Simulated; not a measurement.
Species: N II. Configuration: [He] 2s2 2p2. Method: non-relativistic Kohn-Sham, PBE, spin-polarised, spherical densities, point nucleus; open shells are filled with parallel spins first; computed with a radial shooting solver on a logarithmic mesh with Libxc functionals.

Unscreened Slater integrals over Kohn-Sham orbitals (hartree). They are taken over the spin-up orbitals.

integral,value
"F0(2p,2p)",0.73508
"F2(2p,2p)",0.33631
"F0(2p,2s)",0.73289
"G1(2p,2s)",0.44921
"F0(2p,1s)",1.0441
"G1(2p,1s)",0.11379
"F0(2s,2s)",0.73595
"F0(2s,1s)",1.0398
"G0(2s,1s)",0.078584
"F0(1s,1s)",4.0986

Derived for the open shells (J is the average intra-shell exchange parameter used in DFT+U). 2p: J = F2/5 = 0.06726 hartree; in LS coupling 1D lies 6 F2/25 = 0.08071 hartree above 3P.

Run time: the calculation behind this needed 0.11 s on one thread of Arm Neoverse N1. The host was shared with other jobs, which can slow a run.
